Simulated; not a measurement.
Cu(THT)(CN) (C5H8CuNS). Total charge 0; triplet. Geometry PBE-D4/def2-SVP, that of the neutral singlet; atoms count from 1.

Cartesian coordinates in Å:
```
Cu 2.2960 0.4356 -0.2254
S 0.8354 -0.1349 1.3419
C -0.0625 -1.5149 0.4410
C -1.4169 -0.9375 0.0079
C -1.2287 0.5627 -0.2485
C -0.4968 1.1110 0.9734
H -0.1498 -2.3710 1.1372
H 0.5688 -1.8145 -0.4170
H -1.7959 -1.4715 -0.8874
H -2.1627 -1.0845 0.8181
H -0.6083 0.7264 -1.1565
H -2.1958 1.0849 -0.4011
H -0.0130 2.0935 0.8171
H -1.1521 1.1676 1.8665
C 3.4353 0.9199 -1.5895
N 4.1470 1.2272 -2.4777
```

At PBE0-D4/def2-TZVP a singlet of charge 0 lies 4.62 eV below the triplet at the same geometry.

**Question.** Estimate the Mulliken populations from the PBE0/def2-TZVP orbitals of the program.

**Answer.** 
| atom | charge (e) | spin (α − β) | d electrons |
| --- | --- | --- | --- |
| Cu1 | 0.22 | 1.24 | 9.39 |
| S2 | -0.06 | 0.41 | – |
| C3 | -0.13 | 0.00 | – |
| C4 | -0.22 | 0.02 | – |
| C5 | -0.23 | 0.01 | – |
| C6 | -0.06 | -0.04 | – |
| H7 | 0.14 | 0.02 | – |
| H8 | 0.10 | 0.06 | – |
| H9 | 0.13 | 0.00 | – |
| H10 | 0.11 | 0.01 | – |
| H11 | 0.10 | 0.03 | – |
| H12 | 0.13 | 0.00 | – |
| H13 | 0.08 | 0.09 | – |
| H14 | 0.09 | 0.06 | – |
| C15 | -0.32 | 0.01 | – |
| N16 | -0.08 | 0.10 | – |
Mulliken values depend strongly on the basis.

**Question.** Where does the spin sit?

**Answer.** Summed by element: Cu 1.24, S 0.41, C 0.00, H 0.26, N 0.10, of 2 unpaired in all. Largest on single atoms: Cu1 1.24, S2 0.41, N16 0.10.

**Question.** And the Mayer bond orders between heavy atoms (over 0.3)?

**Answer.** Cu1–S2 1.16 (2.22 Å); Cu1–C15 0.83 (1.84 Å); S2–C3 0.72 (1.88 Å); S2–C6 0.66 (1.86 Å); C3–C4 0.96 (1.53 Å); C4–C5 0.97 (1.53 Å); C5–C6 0.98 (1.53 Å); C15–N16 2.87 (1.18 Å).
